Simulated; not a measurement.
Values are calculated unless marked as measured or tabulated.
Species: the tantalum ion Ta+. Configuration: [Xe] 4f14 5d3 6s1. Level of theory: Dirac Kohn-Sham, BLYP, spin-unpolarised, spherical densities, point nucleus; open shells fill j = l - 1/2 first (a radial shooting solver on a logarithmic mesh with Libxc functionals).

Normalised radial functions P(r) = r R(r) (large component), r in bohr:

```
   r/bohr * 5s1/2 (the largest magnitude, 1.13, reaches the edge; | marks zero)
 0.003652                             |  *
 0.004251                             |   *
 0.004949                             |   *
 0.005761                             |   *
 0.006707                             |   *
 0.007808                             |   *
  0.00909                             |   *
  0.01058                             |   *
  0.01232                             |   *
  0.01434                             |  *
   0.0167                             | *
  0.01944                             |*
  0.02263                             *
  0.02634                           * |
  0.03067                          *  |
   0.0357                        *    |
  0.04156                       *     |
  0.04838                      *      |
  0.05633                      *      |
  0.06557                       *     |
  0.07634                          *  |
  0.08958                             *
   0.1043                             |   *
   0.1214                             |      *
   0.1413                             |         *
   0.1645                             |         *
   0.1916                             |      *
    0.223                             |*
   0.2596                        *    |
   0.3022                  *          |
   0.3518               *             |
   0.4096                *            |
   0.4768                     *       |
   0.5551                             |*
   0.6462                             |           *
   0.7523                             |                   *
   0.8758                             |                         *
     1.02                             |                          *
    1.187                             |                        *
    1.382                             |                   *
    1.609                             |             *
    1.873                             |        *
     2.18                             |    *
    2.538                             | *
    2.955                             |*
     3.44                             *
    4.005                             *
    4.662                             *
    5.427                             *
    6.318                             *
    7.355                             *
    8.563                             *
    9.968                             *
```

5s1/2: eigenvalue -79.518 eV, 4 radial nodes at r = 0.0223, 0.0888, 0.231, 0.543 bohr, <r> = 1.10 bohr, 90 % of the charge inside 1.59 bohr.

The run behind this took 0.2 s of wall time on one thread (processor not recorded).
